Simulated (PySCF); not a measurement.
## `C[CH2][In]([Br])[CH2]C`, C4H10BrIn: shieldings with and without spin–orbit coupling

Cartesian coordinates in Å; atom numbers follow the order of the lines, from 1:
```xyz
16

In    0.052    0.073   -0.001
C     2.111   -0.538    0.277
C     2.251   -1.996    0.692
H     2.582    0.148    1.000
H     2.601   -0.350   -0.694
H     3.310   -2.301    0.730
H     1.821   -2.183    1.689
H     1.732   -2.671   -0.004
C    -1.317    1.752   -0.075
C    -2.639    1.422   -0.752
H    -0.798    2.592   -0.564
H    -1.469    2.051    0.976
H    -3.340    2.272   -0.695
H    -2.508    1.179   -1.818
H    -3.130    0.552   -0.292
Br   -1.293   -2.034   -0.405
```

Calculated values (PySCF 2.14.0): GIAO shieldings, PBE0/pcSseg-1 (x2c-TZVPall-2c with s functions decontracted on Br, x2c-TZVPall-2c with s functions decontracted on In), gas phase, Gaussian nuclear model, PBE0-D3(BJ)/def2-SVP geometry.

Equivalent atoms are averaged.

Isotropic shieldings, SFX2C-1e:
```json
{"atoms": "In1", "σ (ppm)": "2439"}
{"atoms": "Br16", "σ (ppm)": "2638"}
{"atoms": "C2/C9", "σ (ppm)": "167.0"}
{"atoms": "C3/C10", "σ (ppm)": "171.1"}
{"atoms": "H4/H5/H11/H12", "σ (ppm)": "30.19"}
{"atoms": "H6/H7/H8/H13/H14/H15", "σ (ppm)": "29.73"}
```

**Question.** What does spin–orbit coupling add to each value?

**Answer.** 
| atoms | place against the nearest atom past Zn | spin change | σ, full (ppm) |
| --- | --- | --- | --- |
| In1 | itself | +847 | 3286 |
| Br16 | itself | +311 | 2949 |
| C2/C9 | bonded | -6.4 | 160.6 |
| C3/C10 | 2 bonds away | -0.2 | 170.8 |
| H4/H5/H11/H12 | 2 bonds away | +0.04 | 30.23 |
| H6/H7/H8/H13/H14/H15 | 3 bonds away | -0.08 | 29.66 |

Spin change: spin–orbit X2C less spin-free X2C; at a heavy nucleus it also holds the spin-dependent field terms, which shield all compounds of the element alike (a few ppm at F already). Among H and C the largest spin change is at C2/C9 (bonded): deshielded by 6.4 ppm, so its chemical shift rises against a spin-free estimate.

**Question.** How much does spin–orbit coupling lower the total energy, and what happens to the HOMO–LUMO gap?

**Answer.** With screened-nuclear spin–orbit coupling the energy falls by 21.7 eV, nearly all of it in the cores of the heavy atoms; the gap goes from 5.83 to 5.81 eV.

Cost: of two timed runs behind this (inputs of 16 atoms), the shorter needed 2 min of wall time and the longer 6.7 min, on one thread of Arm Neoverse V2. The hosts were shared, so the times are rough.
